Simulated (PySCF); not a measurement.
Method: TPSSh-D3(BJ)/def2-TZVP (PySCF). Isolated molecules, 0 K electronic values unless said otherwise. One relaxed conformer stands for a flexible species; it need not be the lowest. Delta-SCF ions had no search for a lower state. Excitations are Tamm–Dancoff values on a coarser integration grid. The basis has no diffuse functions, so Rydberg states are missing or too high.

Reference species (SMILES): `[SiH3][SiH2]CC` (C–C–Si–Si torsion 60°) (neutral, multiplicity 1).

```json
{
 "S1–T1 gap (TDA)": "0.98 eV",
 "vertical ionisation energy (Delta-SCF)": "9.77 eV",
 "HOMO–LUMO gap": "7.27 eV",
 "HOMO": "-7.41 eV"
}
```

Changed species: `C[SiH2][SiH2]C` (C–Si–Si–C torsion 180°).

Question: Predict the effect on the S1–T1 gap (TDA), vertical ionisation energy (Delta-SCF), HOMO–LUMO gap and HOMO.

Answer: the S1–T1 gap (TDA) falls by 0.14 eV, to 0.84 eV; the vertical ionisation energy (Delta-SCF) falls by 0.22 eV, to 9.55 eV; the HOMO–LUMO gap falls by 0.32 eV, to 6.95 eV; the HOMO goes up by 0.23 eV, to -7.18 eV.
